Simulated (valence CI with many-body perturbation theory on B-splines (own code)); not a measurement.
**Hyperfine factors and g values of Ac LXXV**

Calculated by relativistic CI+MBPT: five valence electrons over a frozen Dirac-Fock core [Ne], radial functions for each j: 11 s, 11 p, 10 d, 8 f, 5 g, 2 h, with the one-electron correlation potential Σ1, the two-electron term Σ2, the three-electron term Σ3, Breit, model QED; selected CI, second order for the rest, scaled by the run's own slope (own B-spline code, finite nucleus).

No measured spectrum was set against this ion. As an estimate, large intervals hold to a few tenths of a per cent, small ones and those within an open d or f shell to about a per cent. Among the levels kept, up to 3300 cm⁻¹ of a level comes from second order outside the variational space, and about a tenth of that is noise between levels of different J, which matters for small intervals.

A/g_I is the dipole constant over the nuclear g factor μ/I (μ in nuclear magnetons, uniformly magnetised nucleus), B/Q the quadrupole constant per barn. Both hold the static response of the core; the bare values leave it out. Large factors of s and p1/2 electrons are usually good to 5 to 10 %; those of open d and f shells near neutrality can be off by tens of per cent, and small factors of p3/2, d and f electrons come from cancelling terms and can be off by a factor of two or in sign, in half-filled shells by more. B is blank for J = 1/2, where it vanishes, and for nearly pure S terms. Energies count from the lowest level.

Levels are named by their leading jj configuration (3d3/2^4 stands for four electrons in 3d with j = 3/2), which in mixed levels can hold well under half, so a name can repeat and another be missing. Letters in brackets count levels of one name in rising energy.

```tsv
Level	E (× 10³ cm⁻¹)	g	A/g_I (MHz)	A/g_I bare	B/Q (MHz/b)	B/Q bare
(3s^2 3p1/2^2 3p3/2) J=3/2	0.00	1.324	404000	402000	839000	830000
(3s^2 3p1/2^2 3d3/2) J=3/2	2353.1	0.774	219000	226000	150000	153000
(3s^2 3p1/2^2 3d5/2) J=5/2	4036.0	1.184	84900	89800	138000	141000
(3s^2 3p1/2 3p3/2^2) J=3/2	6927.2	1.448	-534000	-521000	36100	35600
(3s^2 3p1/2 3p3/2^2) J=5/2	7040.7	1.178	1350000	1340000	-1400	-1370
(3s^2 3p1/2 3p3/2^2) J=1/2	7200.5	0.637	5130000	5050000		
(3s 3p1/2^2 3p3/2^2) J=5/2	8843.2	1.440	3080000	3030000	107000	106000
(3s 3p1/2^2 3p3/2^2) J=3/2	9104.9	1.125	-1620000	-1590000	-66200	-65100
(3s 3p1/2^2 3p3/2^2) J=1/2	9157.5	1.909	1.25e+07	1.23e+07		
(3s^2 3p1/2 3p3/2 3d3/2) J=5/2 [a]	9244.3	0.955	1010000	999000	-65900	-62700
(3s^2 3p1/2 3p3/2 3d3/2) J=1/2 [a]	9284.8	0.283	1890000	1870000		
(3s^2 3p1/2 3p3/2 3d3/2) J=3/2 [a]	9297.3	0.907	1010000	998000	-466000	-462000
(3s^2 3p1/2 3p3/2 3d3/2) J=7/2	9365.4	1.001	999000	990000	967000	961000
(3s^2 3p1/2 3p3/2 3d3/2) J=5/2 [b]	9685.1	1.135	14800	21900	886000	879000
(3s^2 3p1/2 3p3/2 3d3/2) J=1/2 [b]	9815.1	1.656	3920000	3850000		
(3s^2 3p1/2 3p3/2 3d3/2) J=3/2 [b]	9843.8	1.197	-561000	-543000	38700	36500
(3s^2 3p1/2 3p3/2 3d5/2) J=7/2 [a]	10786	1.296	-339000	-328000	917000	912000
(3s^2 3p1/2 3p3/2 3d5/2) J=9/2	10913	1.169	753000	746000	967000	961000
(3s^2 3p1/2 3p3/2 3d5/2) J=3/2 [a]	10927	1.311	-884000	-862000	-323000	-319000
(3s^2 3p1/2 3p3/2 3d5/2) J=5/2 [a]	10961	1.099	1000000	992000	-604000	-596000
(3s^2 3p1/2 3p3/2 3d5/2) J=5/2 [b]	11134	1.284	-347000	-336000	-11700	-9750
(3s 3p1/2^2 3p3/2 3d3/2) J=5/2 [a]	11161	1.233	2490000	2450000	262000	258000
(3s^2 3p1/2 3p3/2 3d5/2) J=7/2 [b]	11166	1.126	884000	875000	-58900	-55300
(3s 3p1/2^2 3p3/2 3d3/2) J=3/2 [a]	11180	1.214	1020000	1010000	29600	26600
(3s 3p1/2^2 3p3/2 3d3/2) J=1/2 [a]	11209	2.274	7460000	7330000		
(3s^2 3p1/2 3p3/2 3d5/2) J=3/2 [b]	11256	0.931	1580000	1560000	79500	79700
(3s 3p1/2^2 3p3/2 3d3/2) J=7/2	11276	1.208	2320000	2290000	952000	947000
(3s^2 3p1/2 3p3/2 3d5/2) J=1/2	11288	1.218	-1670000	-1640000		
(3s 3p1/2^2 3p3/2 3d3/2) J=3/2 [b]	11447	1.007	1440000	1430000	-412000	-407000
(3s 3p1/2^2 3p3/2 3d3/2) J=5/2 [b]	11518	0.835	-291000	-276000	384000	383000
(3s 3p1/2^2 3p3/2 3d3/2) J=1/2 [b]	11590	0.544	2650000	2610000		
(3s^2 3p1/2 3d3/2^2) J=5/2	11784	0.825	405000	407000	263000	262000
(3s^2 3p1/2 3d3/2^2) J=1/2	12210	0.631	5060000	4980000		
(3s^2 3p1/2 3d3/2^2) J=3/2	12257	0.800	-771000	-748000	-67200	-66100
(3s 3p1/2^2 3p3/2 3d5/2) J=9/2	12696	1.325	1800000	1780000	963000	957000
(3s 3p1/2^2 3p3/2 3d5/2) J=5/2 [a]	12877	1.355	2730000	2690000	-460000	-455000
(3s 3p1/2^2 3p3/2 3d5/2) J=7/2 [a]	12945	1.264	1180000	1170000	416000	414000
(3s 3p1/2^2 3p3/2 3d5/2) J=3/2 [a]	12987	1.111	-1680000	-1640000	-464000	-460000
(3s 3p1/2^2 3p3/2 3d5/2) J=7/2 [b]	13100	1.170	-298000	-284000	420000	420000
(3s 3p1/2^2 3p3/2 3d5/2) J=1/2	13218	0.734	-4850000	-4760000
```

(1) Take the isotope of mass number 227, with I = 3/2, μ = 1.1 μN and Q = 1.74 b. What is the hyperfine structure of (3s^2 3p1/2^2 3p3/2) J=3/2?

Answers

(1) From the table A = 296000 MHz, B = 1460000 MHz. Shifts from the centre of gravity in MHz: F = 0: 715000, F = 1: -449000, F = 2: -1320000, F = 3: 1030000.

Run time: the run behind this took 2.6 min (wall time) on one thread of Intel Xeon Platinum 8488C (Sapphire Rapids). The host was shared, so the time is rough.
